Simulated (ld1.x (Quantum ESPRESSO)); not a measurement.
## Building the TM potential for Sr (Z = 38) (PBE, scalar-relativistic).

* Element: strontium
* Generator: ld1.x (Quantum ESPRESSO) 7.5
* Type: norm-conserving Troullier–Martins (Kleinman–Bylander form)
* Functional: PBE
* Relativity: scalar-relativistic
* Frozen core: [Ar] 3d10
* Valence charge: 10
* Reference configuration: 4s2 4p6 4d0 5s2 5p0
* Partial waves: 4s (bound): rc 2.00 bohr; 4d (bound, empty): rc 3.75 bohr; 4p (bound): rc 1.65 bohr
* Local potential: the p channel
* Core correction: none

Occupied shells without a wave of their own: 5s. They enter only through the test configuration that unscreens the potential.

All-electron outer shells of the reference configuration (PBE, scalar-relativistic, ld1.x):

```csv
shell,level (eV),outermost node (bohr),outermost maximum (bohr)
3p,-256.15,0.19,0.43
3d,-128.02,–,0.38
4s,-40.90,0.59,1.19
4p,-22.82,0.61,1.33
5s,-3.53,1.65,3.72
5p,-1.28,1.96,4.83
4d,-1.28,0.65,2.12
```

Problem. Does the generator finish with these settings?

Solution. Yes, a potential is produced.

Problem. Estimate the cutoffs (Ry, on a coarse ladder) from which the occupation-weighted sum of valence levels, in a spherical-Bessel basis at the reference potential, stays within 10 and 1 mRy of its value at 400 Ry.

Solution. 40 Ry and 70 Ry.

Problem. What does a ghost test show?

Solution. No extra level below or beside the all-electron valence levels (s, d, p, f tested). The logarithmic derivative shows an extra or strongly shifted pseudo pole above the reference energy (d near 1.90 Ry).

Problem. Tests: 4s2 4p6 4d0 5s1 5p0; 4s2 4p6 4d0 5s0 5p0; 4s2 4p6 4d0 5s1.5 5p0; 4s2 4p6 4d1 5s0 5p0; 4s2 4p6 4d0 5s1 5p1; 4s2 4p5 4d0 5s2 5p0; 4s2 4p6 4d0 5s0 5p2. Which has the largest error in its energy relative to the reference configuration, and how large is it?

Solution. 4s2 4p6 4d0 5s0 5p0, with -496 meV (all-electron minus pseudo) on +16.89 eV.

Time and hardware: the run behind this took 2.1 s of wall time on one thread (processor not recorded).
